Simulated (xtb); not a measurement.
Input for xtb:
```
$ xtb mol.xyz --gfn 2 --uhf 1 --opt vtight --json

# file mol.xyz
4

F     -0.03348714     1.38156758    -0.13500915
C      0.03011529     0.05356629     0.20328206
Cl     1.41775476    -0.67227199    -0.05548988
Cl    -1.40007644    -0.76808425    -0.13193758
```

**Question.** Estimate the dipole moment that xtb with GFN2-xTB returns for this input.

**Answer.** 1.03 D

**Question.** What is the computed total energy at the end of the optimisation (GFN2-xTB)?

**Answer.** -15.894151 Ha
